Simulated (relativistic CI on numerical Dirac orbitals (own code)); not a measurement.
Sensitivity of the levels of Hs36+ to α and to the nuclear radius

Method of calculation: Dirac-Coulomb-Breit CI, KLI orbitals optimised for each configuration, derivatives by finite differences, unscaled Slater integrals, QED left out (own radial code, finite nucleus).

Configuration list (outside the closed core [Kr] 4d10 4f14 5s2): 5p6 5d4, 5p6 5d3 5f, 5p5 5d5, 5p6 5d2 5f2, 5p6 5d2 6s2. Levels of other configurations are missing.

With x = (α/α₀)² − 1 an excitation energy changes as ω = ω₀ + qx; K = 2q/ω₀ is the relative enhancement. Terms are leading LS components, so labels can repeat. The field-shift factor is F = δν/δ⟨r²⟩ for the transition from the lowest level.

Lowest level 5p6 5d4 3P_0.

| Level | ω₀ (cm⁻¹) | q (cm⁻¹) | K | F (GHz/fm²) |
| --- | --- | --- | --- | --- |
| 5p6 5d4 5D_1 | 230290 | 259100 | 2.25 | 73.9 |
| 5p6 5d4 3F_4 | 266108 | 258200 | 1.94 | 76.4 |
| 5p6 5d4 5D_2 | 272061 | 263600 | 1.94 | 78 |
| 5p6 5d4 3F_3 | 280527 | 261800 | 1.87 | 78.2 |
| 5p6 5d4 5D_0 | 483440 | 517300 | 2.14 | 150 |
| 5p6 5d4 5D_2 | 483695 | 513100 | 2.12 | 148 |
| 5p6 5d4 3H_4 | 495248 | 518200 | 2.09 | 150 |
| 5p6 5d4 5D_3 | 498013 | 518500 | 2.08 | 151 |
| 5p6 5d4 3H_5 | 511756 | 516100 | 2.02 | 151 |
| 5p6 5d4 3D_1 | 520530 | 519800 | 2 | 153 |
| 5p6 5d4 1I_6 | 522640 | 516100 | 1.98 | 152 |
| 5p6 5d4 3F_3 | 529192 | 514800 | 1.95 | 152 |
| 5p6 5d4 3G_4 | 534268 | 517800 | 1.94 | 153 |
| 5p6 5d4 3F_2 | 535875 | 518100 | 1.93 | 153 |
| 5p6 5d4 3F_2 | 565566 | 517900 | 1.83 | 157 |
| 5p6 5d4 3F_4 | 580831 | 519500 | 1.79 | 157 |
| 5p6 5d4 1D_2 | 611885 | 523600 | 1.71 | 161 |
| 5p6 5d4 1S_0 | 652842 | 530500 | 1.63 | 166 |
| 5p6 5d4 5D_4 | 748513 | 775100 | 2.07 | 226 |
| 5p6 5d4 3F_3 | 750157 | 774100 | 2.06 | 226 |
| 5p6 5d4 3D_1 | 761936 | 773800 | 2.03 | 227 |
| 5p6 5d4 3G_5 | 771118 | 776900 | 2.01 | 228 |
| 5p6 5d4 3H_6 | 775080 | 775900 | 2 | 228 |

At this charge energies of transitions that change n are usually good to better than 1 %, and those within a shell (Δn = 0) to a few per cent. Terms inside the open d or f shell come out 10 to 20 % too wide with unscaled integrals.
